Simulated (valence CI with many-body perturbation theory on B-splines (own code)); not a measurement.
Values are calculated unless marked as measured or tabulated.
Basis-set convergence for Fm⁶⁸⁺

Level of theory: valence CI with perturbative core correlation (CI+MBPT): four valence electrons over a frozen Dirac-Fock core [Ar] 3d10, radial functions for each j: 9 s, 9 p, 8 d, 6 f, 3 g, 1 h, with the one-electron correlation potential Σ1, the two-electron term Σ2, the three-electron term Σ3, Breit, model QED; selected CI, second order for the rest, scaled by the run's own slope (own B-spline code, finite nucleus).

The last digits are not significant, and no measured levels were compared; by estimate large intervals hold to a few tenths of a per cent, small ones and those within an open d or f shell to about a per cent.

The reference run has the lowest level (4s^2 4p1/2^2) J=0 and an ionisation energy of 5420.31 eV. Its largest variational space holds 20000 state functions.

Levels are named by their leading jj configuration (3d3/2^4 stands for four electrons in 3d with j = 3/2), which in mixed levels can hold well under half, so a name can repeat and another be missing.

Changed runs:
A. basis 6 s, 6 p, 5 d, 3 f, 1 g
B. basis 5 s, 5 p, 4 d, 2 f

Excitation energies of the reference run in cm⁻¹, and shifts in cm⁻¹:

| Level | Reference | A | B |
| --- | --- | --- | --- |
| (4s^2 4p1/2 4p3/2) J=1 | 3935860 | -176 | -614 |
| (4s^2 4p1/2 4p3/2) J=2 | 3986590 | -54 | -137 |
| (4s 4p1/2^2 4p3/2) J=2 | 5326940 | -172 | -538 |
| (4s 4p1/2^2 4p3/2) J=1 | 5501730 | -51 | -0.8 |
| (4s^2 4p1/2 4d3/2) J=2 | 5935940 | -72 | +112 |
| (4s^2 4p1/2 4d3/2) J=1 | 6178140 | +239 | +1516 |
| (4s^2 4p1/2 4d5/2) J=2 | 6842800 | -36 | +367 |
| (4s^2 4p1/2 4d5/2) J=3 | 6857740 | +99 | +940 |
| (4s 4p1/2^2 4d3/2) J=1 | 7342670 | -118 | +115 |
| (4s 4p1/2^2 4d3/2) J=2 | 7393890 | +7.5 | +618 |
| (4s^2 4p3/2^2) J=2 | 7963320 | -207 | -639 |
| (4s^2 4p3/2^2) J=0 | 8076770 | -70 | -131 |
| Ionisation energy (eV) | 5420.31 | -0.05 | -0.18 |

Timing: 3 timed runs behind this took 24 to 49 s of wall time each, on one thread of Arm Neoverse V1. The hosts were shared, so the times are rough.
